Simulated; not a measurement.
Species: Bk LIV. Configuration: [Kr] 4d8. Calculated with a radial shooting solver on a logarithmic mesh with Libxc functionals: scalar-relativistic Kohn-Sham, LDA (Slater exchange, VWN5 correlation), spin-polarised, spherical densities, finite nucleus; open shells are filled with parallel spins first (spin-orbit coupling, left out, can overturn this in heavy ions); Fermi nuclear charge, rms radius 5.82 fm (estimated from 0.836 A^(1/3) + 0.57 fm).

Normalised radial functions P(r) = r R(r), r in bohr:

| r | 4s up | 4s down | 4d down |
|---|---|---|---|
| 0.001054 | 0.3880 | 0.3880 | 0.0001 |
| 0.001511 | 0.4725 | 0.4725 | 0.0003 |
| 0.002165 | 0.5590 | 0.5590 | 0.0007 |
| 0.003079 | 0.6316 | 0.6315 | 0.0017 |
| 0.004413 | 0.6674 | 0.6674 | 0.0044 |
| 0.006326 | 0.6234 | 0.6234 | 0.0111 |
| 0.008995 | 0.4526 | 0.4525 | 0.0271 |
| 0.01289 | 0.1052 | 0.1051 | 0.0660 |
| 0.01848 | -0.3944 | -0.3944 | 0.1533 |
| 0.02628 | -0.8622 | -0.8621 | 0.3266 |
| 0.03766 | -0.9523 | -0.9522 | 0.6380 |
| 0.05398 | -0.2787 | -0.2785 | 1.0614 |
| 0.07676 | 0.9023 | 0.9024 | 1.3582 |
| 0.11 | 1.3875 | 1.3872 | 1.0401 |
| 0.1577 | -0.0103 | -0.0113 | -0.2512 |
| 0.2242 | -1.9565 | -1.9568 | -1.7510 |
| 0.3214 | -2.0314 | -2.0309 | -2.0124 |
| 0.4606 | -0.7332 | -0.7339 | -0.9616 |
| 0.655 | -0.0871 | -0.0874 | -0.1759 |
| 0.9388 | -0.0021 | -0.0021 | -0.0080 |

4s up: eigenvalue -4095.0 eV, 3 radial nodes at r = 0.0140, 0.0590, 0.157 bohr, <r> = 0.276 bohr, 90 % of the charge inside 0.391 bohr. 4s down: eigenvalue -4088.7 eV, 3 radial nodes at r = 0.0140, 0.0590, 0.157 bohr, <r> = 0.276 bohr, 90 % of the charge inside 0.391 bohr. 4d down: eigenvalue -3230.2 eV, 1 radial node at r = 0.149 bohr, <r> = 0.291 bohr, 90 % of the charge inside 0.425 bohr.

Run time: the run behind this took 0.2 s of wall time on one thread (processor not recorded).
